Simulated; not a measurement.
Li2+, 1 electrons, occupied as 1s1 (the NIST ground configuration).

Method: Dirac Kohn-Sham, PBE, spin-unpolarised, spherical densities, finite nucleus; Fermi nuclear charge, rms radius 2.444 fm; computed with a radial shooting solver on a logarithmic mesh with Libxc functionals.

Energy parts (eV):
| part | energy |
|---|---|
| total | -118.222 |
| kinetic | 117.827 |
| electron-nucleus | -240.209 |
| Hartree | 24.856 |
| exchange-correlation | -20.696 |

Orbitals (lengths in bohr, moments of r in powers of bohr; <r^-3> diverges for s and p1/2):
orbital	occ.	eigenvalue (eV)	<r>	<r^4>	<r^2>	<r^-3>
1s1/2	1	-98.9213	0.5151	0.3278	0.3569	-

The highest occupied level is 1s1/2 at -98.921 eV. The electron density at the nucleus is 8.417 e/bohr^3. For comparison, the ionisation energy in NIST's Atomic Spectra Database is 122.45 eV (theoretical). In exact Kohn-Sham theory the highest level is minus the ionisation energy, but local and semilocal functionals leave it too shallow, through self-interaction and a potential that decays too fast; potentials with the right tail come closer.

Beside tabulated values, note that spin-unpolarised runs miss the spin-polarisation part of the exchange energy of open shells.

Cost: the calculation behind this took 0.02 s of wall time on one thread (processor not recorded).
